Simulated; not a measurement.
Results of a calculation; reference values are marked as such.
Valence configurations of neutral darmstadtium (all share [Rn]). Code: a radial shooting solver on a logarithmic mesh with Libxc functionals. Model: Dirac Kohn-Sham, PBEsol, spin-unpolarised, spherical densities, finite nucleus; open shells are shared between the two j in proportion to 2j + 1; Fermi nuclear charge, rms radius 6.05 fm (estimated from 0.836 A^(1/3) + 0.57 fm). Energies are relative to 5f14 6d9 7s1; eigenvalues in eV.

| valence | E (eV) | e(5f5/2) | e(5f7/2) | e(6d3/2) | e(6d5/2) | e(7p1/2) |
|---|---|---|---|---|---|---|
| 5f14 6d9 7s1 | 0.000 | -57.879 | -52.519 | -7.341 | -4.924 | - |
| 5f14 6d9.5 7s0.5 | 1.136 | -57.159 | -51.800 | -6.898 | -4.532 | - |
| 5f14 6d9 7s0.5 7p0.5 | 3.526 | -59.047 | -53.686 | -8.442 | -5.986 | -3.038 |
| 5f14 6d8 7s1 7p1 | 5.574 | -61.703 | -56.340 | -10.397 | -7.799 | -3.937 |
| 5f14 6d9 7p1 | 7.204 | -60.097 | -54.737 | -9.414 | -6.921 | -3.661 |
| 5f13.5 6d9 7s1.5 | 24.227 | -61.660 | -56.226 | -8.278 | -5.688 | - |
| 5f13.5 6d9.5 7s1 | 25.107 | -60.866 | -55.434 | -7.781 | -5.245 | - |
| 5f13.5 6d10 7s0.5 | 26.087 | -60.111 | -54.680 | -7.308 | -4.825 | - |
| 5f13 6d9 7s1 7p1 | 57.955 | -67.901 | -62.394 | -11.486 | -8.649 | -3.982 |
| 5f12.5 6d9.5 7s1 7p1 | 86.091 | -71.018 | -65.440 | -12.029 | -9.074 | -4.001 |

A standard periodic table (an extrapolation for this element) lists [Rn] 5f14 6d9 7s1 as the ground configuration; this level of theory agrees among the configurations tried. The energies are those of spherical spin-averaged densities, not of single terms.

Time and hardware: 10 timed runs behind this needed 0.28 to 0.3 s of wall time each (median 0.29 s), on one thread (processor not recorded).
